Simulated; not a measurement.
Reactions of C6H6O2 (`C#CCOC(=O)C=C`).

Program: an electronic-structure code. Geometries: PBE0-D4/def2-TZVP. ΔE: electronic, gas phase. CBS: MP2 limit from def2 TZ/QZ plus the TZ coupled-cluster correction, frozen cores. This one scheme is used for every species, atoms too. No spin–orbit coupling; open shells (•) take unrestricted orbitals. Spin–orbit coupling would lower the free atoms: a little for C, O. One conformer a species, not always the lowest.

Q: Order these by ΔE at CCSD(T)/CBS, lowest first. (An estimate is asked.)
A. `C#CCOC(=O)C=C` + `C=N` → `C=CN=C` + `C#CCOC=O`
B. `C#CCOC(=O)C=C` + ethanol → `C=CC(=O)OCC` + `C#CCO`
C. `C#CCOC(=O)C=C` + `O[SiH2]F` → `C#CO[SiH2]F` + methyl acrylate
D. `C#CCOC(=O)C=C` → 6 C• + 6 H• + 2 O•
E. `C#CCOC(=O)C=C` → `Oc1ccc(O)cc1`
F. `C#CCOC(=O)C=C` + H₂ → methyl acrylate + acetylene
G. `C#CCOC(=O)C=C` → `Oc1ccccc1O`
H. `C#CCOC(=O)C=C` + H₂ → `C#CCOC=O` + ethylene

A: G (-237.2 kJ/mol), E (-226.8 kJ/mol), F (-49.1 kJ/mol), H (-19.9 kJ/mol), B (-9.0 kJ/mol), A (+26.6 kJ/mol), C (+78.8 kJ/mol), D (+6339.4 kJ/mol).

Largest T1 diagnostic: 0.015, for `C#CCOC=O`.

Wall times of runs on species here: PBE0-D4/def2-TZVP vibrational analysis (12 runs), 0.15 s to 4.3 min each. They ran on 2 to 4 threads of various AMD EPYC, Arm Neoverse and Intel Xeon processors (where recorded), plus one NVIDIA H100 GPU for 2 of the runs. Some shared hosts and GPUs; development build.
